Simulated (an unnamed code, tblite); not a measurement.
Cost and result up the ladder for Al15As14H36⁻, a nanocrystal cut from zinc blende AlAs (hydrogen-capped) (65 atoms). The state is a singlet with charge -1. Geometry: PBE-D4/def2-SVP.

```xyz
65

As    0.201    2.516    3.754
As   -1.095   -1.610    4.084
As    3.308    2.932    1.539
As    4.197    0.700   -1.156
As   -0.024   -4.174    1.258
As    2.578   -3.142   -1.223
As    1.485   -0.527    1.461
As   -2.262    1.100    1.308
As    0.436    2.160   -1.304
As   -1.011   -1.580   -1.497
As   -3.541   -2.506    1.464
As   -4.586    0.039   -1.784
As    1.918   -0.356   -3.836
As   -1.932    1.365   -4.068
Al    2.248    1.253    2.998
Al    0.903   -2.484    2.819
Al   -1.701    3.323    2.279
Al   -3.066   -0.514    2.942
Al    3.480   -1.280    0.167
Al    5.461    2.192    0.441
Al    1.960    3.859   -0.344
Al    2.545    1.928   -2.583
Al    1.879   -5.246   -0.032
Al   -1.897   -3.477   -0.206
Al    0.887   -2.422   -2.879
Al   -0.337    0.266    0.004
Al   -4.564    1.369    0.396
Al   -1.487    3.247   -2.396
Al   -2.669   -0.846   -3.151
H     0.771    3.664    4.589
H    -0.417    1.757    4.930
H    -1.639   -2.680    5.031
H    -0.590   -0.658    5.166
H     3.612    4.121    2.451
H     5.220    0.130   -2.141
H    -0.602   -5.277    2.149
H     3.761   -3.572   -2.095
H    -4.000   -3.683    2.326
H    -4.884   -2.250    0.787
H    -5.452   -1.200   -1.544
H    -5.545    0.709   -2.769
H     3.143   -0.953   -4.542
H     1.129   -0.119   -5.131
H    -0.788    1.113   -5.043
H    -2.999    1.690   -5.116
H     3.073    0.746    4.275
H     1.987   -3.064    3.842
H    -2.870    3.861    3.242
H    -0.991    4.259    1.185
H    -4.201   -0.202    4.023
H     4.652   -1.793    1.133
H     6.366    1.312    1.437
H     6.093    3.454   -0.335
H     3.050    3.571   -1.595
H     1.505    5.386   -0.200
H     2.919    2.713   -3.929
H     2.992   -5.721    1.027
H     1.257   -6.282   -1.094
H    -2.639   -4.654   -1.000
H     0.424   -3.523   -3.950
H    -5.034    2.861    0.060
H    -5.485    0.430    1.345
H    -2.824    3.078   -1.514
H    -1.158    4.593   -3.201
H    -3.151   -1.902   -4.255
```

The unnamed code on 11 threads of AMD EPYC 7R13 on a shared host and a whole NVIDIA H100 80GB HBM3; xTB runs through tblite. Times are rough, summed over both states, and most runs start from the orbitals of an earlier one. r2SCAN0-D4/def2-SVP serves as the yardstick here, not as an exact answer. The other state is a doublet.

The xTB rows come from tblite. Single mean-field runs in def2-SVP are fitted with def2-universal-jkfit. HOMO above LUMO, or a gap near zero within one spin, warns that the state may not be the lowest or that an electron is smeared out.

Raw xTB energies of ions are shifted by several eV.

```tsv
level	functions	vertical IE (eV)	difference from r2SCAN0-D4/def2-SVP (eV)	remarks
r2SCAN0-D4/def2-SVP (with forces)	898	5.50	0.00	–
PBE0-D4/def2-SVP	898	5.41	-0.10	–
PBE-D4/def2-SVP (with forces)	898	4.94	-0.57	gap within one spin near zero (doublet)
GFN2-xTB	297	8.43	2.92	–
GFN1-xTB	333	8.97	3.47	–
```

Estimate how long each takes.

PBE-D4/def2-SVP (with forces) 31 s; PBE0-D4/def2-SVP 49 s; r2SCAN0-D4/def2-SVP (with forces) 51 s. On shared hardware such times vary by a factor of up to 3.
